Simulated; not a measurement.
Sn, configuration [Kr] 4d10 5s1 5p2 5d1 (not the ground configuration).

Calculated with a radial shooting solver on a logarithmic mesh with Libxc functionals: scalar-relativistic Kohn-Sham, exchange-only B88, spin-polarised, spherical densities, point nucleus; open shells are filled with parallel spins first (spin-orbit coupling, left out, can overturn this in heavy ions).

Energy parts (eV):
total: -168029.082
kinetic: 175505.383
electron-nucleus: -406196.162
Hartree: 67090.910
exchange: -4429.213

Orbitals (lengths in bohr, moments of r in powers of bohr; r(90%) holds 90 % of the orbital's charge):
[
 {"orbital": "1s up", "occ.": "1", "eigenvalue (eV)": "-29022.92", "r(90%)": "0.0522", "<r>": "0.02905"},
 {"orbital": "1s down", "occ.": "1", "eigenvalue (eV)": "-29022.84", "r(90%)": "0.0522", "<r>": "0.02905"},
 {"orbital": "2s up", "occ.": "1", "eigenvalue (eV)": "-4384.701", "r(90%)": "0.194", "<r>": "0.1255"},
 {"orbital": "2s down", "occ.": "1", "eigenvalue (eV)": "-4384.680", "r(90%)": "0.194", "<r>": "0.1255"},
 {"orbital": "2p up", "occ.": "3", "eigenvalue (eV)": "-3936.876", "r(90%)": "0.178", "<r>": "0.1096"},
 {"orbital": "2p down", "occ.": "3", "eigenvalue (eV)": "-3936.834", "r(90%)": "0.178", "<r>": "0.1096"},
 {"orbital": "3s up", "occ.": "1", "eigenvalue (eV)": "-849.0234", "r(90%)": "0.499", "<r>": "0.3394"},
 {"orbital": "3s down", "occ.": "1", "eigenvalue (eV)": "-848.9561", "r(90%)": "0.499", "<r>": "0.3394"},
 {"orbital": "3p up", "occ.": "3", "eigenvalue (eV)": "-702.7113", "r(90%)": "0.507", "<r>": "0.3378"},
 {"orbital": "3p down", "occ.": "3", "eigenvalue (eV)": "-702.6393", "r(90%)": "0.507", "<r>": "0.3378"},
 {"orbital": "3d up", "occ.": "5", "eigenvalue (eV)": "-477.3687", "r(90%)": "0.496", "<r>": "0.3147"},
 {"orbital": "3d down", "occ.": "5", "eigenvalue (eV)": "-477.3073", "r(90%)": "0.496", "<r>": "0.3146"},
 {"orbital": "4s up", "occ.": "1", "eigenvalue (eV)": "-137.8296", "r(90%)": "1.19", "<r>": "0.8186"},
 {"orbital": "4s down", "occ.": "1", "eigenvalue (eV)": "-137.6855", "r(90%)": "1.18", "<r>": "0.8181"},
 {"orbital": "4p up", "occ.": "3", "eigenvalue (eV)": "-93.6276", "r(90%)": "1.31", "<r>": "0.8865"},
 {"orbital": "4p down", "occ.": "3", "eigenvalue (eV)": "-93.4409", "r(90%)": "1.30", "<r>": "0.8845"},
 {"orbital": "4d up", "occ.": "5", "eigenvalue (eV)": "-29.9156", "r(90%)": "1.72", "<r>": "1.104"},
 {"orbital": "4d down", "occ.": "5", "eigenvalue (eV)": "-29.3613", "r(90%)": "1.68", "<r>": "1.084"},
 {"orbital": "5s up", "occ.": "1", "eigenvalue (eV)": "-14.8472", "r(90%)": "3.39", "<r>": "2.312"},
 {"orbital": "5s down", "occ.": "0", "eigenvalue (eV)": "-11.5008", "r(90%)": "3.35", "<r>": "2.266"},
 {"orbital": "5p up", "occ.": "2", "eigenvalue (eV)": "-7.3263", "r(90%)": "4.35", "<r>": "2.906"},
 {"orbital": "5d up", "occ.": "1", "eigenvalue (eV)": "-0.6001", "r(90%)": "12.5", "<r>": "7.635"}
]

The highest occupied level is 5d up at -0.600 eV. The configuration is held as typed, so some empty levels lie below it. Summed over all electrons, <r^2> = 120.6 bohr^2, which gives a Langevin (diamagnetic) susceptibility term of -95.5 x 10^-6 cm^3/mol.

Cost: the run behind this took 0.18 s (wall time) on one thread (processor not recorded).
